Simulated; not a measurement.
B2F4, charge +2, triplet, geometry from GFN2-xTB of the parent state (a state made from the parent by changing its charge; the spin is typed, not shown lowest); HF/6-311G** run with an electronic-structure code.

The input:
Input:
```yaml
crystal:
  periodic: [false, false, false]
  atoms:
    - {symbol: F, position_ang: [-1.42154176, -1.23245128, -0.09967212]}
    - {symbol: B, position_ang: [-0.80422778, -0.04353446, -0.04293697]}
    - {symbol: F, position_ang: [-1.54844616, 1.07167991, -0.05889277]}
    - {symbol: B, position_ang: [0.80422778, 0.04353446, 0.04293697]}
    - {symbol: F, position_ang: [1.54844616, -1.07167991, 0.05889277]}
    - {symbol: F, position_ang: [1.42154176, 1.23245128, 0.09967212]}
basis:
  gaussian:
    orbitals: 6-311G__.json
hamiltonian:
  xc: hf
total_charge: 2
magnetization: {spin_polarized: false, initial_magnetization: 2}
```
The basis file holds 6-311G** in the JSON format of the Basis Set Exchange.

What does the program print? Leave out banner, timings and long lists.


```
Functional definition: HF
950 factors; integrals over basis functions are off by at most 4.9e-4 eV
mean field evaluation 1: about -12130.5046 eV, gradient 6.6e1 eV
mean field evaluation 2: about -12130.5998 eV, gradient 6.6e1 eV
mean field evaluation 4: about -12138.6285 eV, gradient 3.0e0 eV
mean field evaluation 8: about -12138.7169 eV, gradient 4.9e-1 eV
mean field evaluation 16: about -12138.7236 eV, gradient 1.1e-2 eV
mean field evaluation 32: about -12141.8030 eV, gradient 2.2e-5 eV
mean field evaluation 64: about -12141.5864 eV, gradient 5.3e0 eV
mean field evaluation 96: about -12141.5002 eV, gradient 1.6e0 eV
mean field evaluation 128: about -12130.5017 eV, gradient 5.2e1 eV
mean field evaluation 160: about -12137.4392 eV, gradient 4.3e0 eV
mean field -12141.80302802 eV, -446.2030312700 hartree, gradient 2.1e-5 eV, S^2 2.000000; 3 other end points of the search recorded, 0 dependent functions left out
reference -12141.80302802 eV, -446.2030312700 hartree; 23, 21 occupied and 85, 87 virtual orbitals, 950 factors
Total energy: -12141.80302802 eV, -446.2030312700 hartree
```
